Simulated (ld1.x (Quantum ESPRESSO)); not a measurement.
**Pseudopotential generation for francium (Fr): ultrasoft, LDA (PZ), fully relativistic.**

The input file (ld1.x (Quantum ESPRESSO) 7.5):

```
&input
   title='Fr', zed=87., rel=2, dft='PZ', iswitch=3,
   config='[Rn] 6d0 7s1 7p0', rel_dist='average',
   nld=5, rlderiv=4.75, eminld=-3.0, emaxld=5.0, deld=0.02
 /
 &inputp
   pseudotype=3, tm=.true., lloc=-1, rcloc=3.20,
   nlcc=.true., new_core_ps=.true., rcore=2.05,
   file_pseudopw='Fr.UPF', file_wfcaegen='ae.wfc', file_wfcncgen='nc.wfc', file_beta='beta', file_chi='chi', file_wfcusgen='us.wfc'
 /
6
7S  1  0   1.00   0.00  3.30  3.80  0.0
7S  1  0   0.00   1.55  3.30  3.80  0.0
6P  2  1   6.00   0.00  4.15  4.35  0.0
7P  3  1   0.00   0.00  4.15  4.35  0.0
6D  3  2   0.00   0.00  3.75  4.40  0.0
6D  3  2   0.00   0.50  3.75  4.40  0.0
 &test
   configts(1)='6p6 6d0 7s1 7p0'
 /
```

Command:

```bash
ld1.x < Fr.in > Fr.out
```

The program printed (shortened: banner, matrices, multipoles, cross overlaps and the repeated all-electron block are left out):

```
[... start of the log left out ...]
      Wfc   6D  rcut= 3.797  Using Troullier-Martins method
      Wfc-us  6D rcutus= 4.411  Estimated cut-off energy=     8.64 Ry

       Warning: n=1, l=0 expected 0 nodes, found 1
       Setting wfc to zero for this iteration
       (This warning will only be printed once per wavefunction)

       Zero norm: self consistency problem; state:  5 (l=  0, j=0.5)

     ------------------- End of pseudopotential generation -------------------

 classical turning point too close to mesh           7           0          -1
 classical turning point too close to mesh           7           1           1
 classical turning point too close to mesh           7           1          -2
     Computing logarithmic derivative in   4.72497

       Warning: n=2, l=1 expected 0 nodes, found 1
       Setting wfc to zero for this iteration
       (This warning will only be printed once per wavefunction)

       Zero norm: self consistency problem; state:  1 (l=  1, j=0.5)
       Zero norm: self consistency problem; state:  2 (l=  1, j=1.5)
       Zero norm: self consistency problem; state:  5 (l=  0, j=0.5)
       Zero norm: self consistency problem; state:  1 (l=  1, j=0.5)
       Zero norm: self consistency problem; state:  2 (l=  1, j=1.5)
       Zero norm: self consistency problem; state:  5 (l=  0, j=0.5)
       Zero norm: self consistency problem; state:  1 (l=  1, j=0.5)
       Zero norm: self consistency problem; state:  2 (l=  1, j=1.5)
       Zero norm: self consistency problem; state:  5 (l=  0, j=0.5)

 %%%%%%%%%%%%%%%%%%%%%%%%%%%%%%%%%%%%%%%%%%%%%%%%%%%%%%%%%%%%%%%%%%%%%%%%%%%%%%
     Error in routine run_pseudo (1):
     Errors in PS-KS equation
 %%%%%%%%%%%%%%%%%%%%%%%%%%%%%%%%%%%%%%%%%%%%%%%%%%%%%%%%%%%%%%%%%%%%%%%%%%%%%%

     stopping ...
```

The run stopped because the pseudo-atom solver did not find the valence states with the expected number of nodes, which is the usual sign of a ghost state.

The run took about 0.74 s on one core of a shared server CPU.
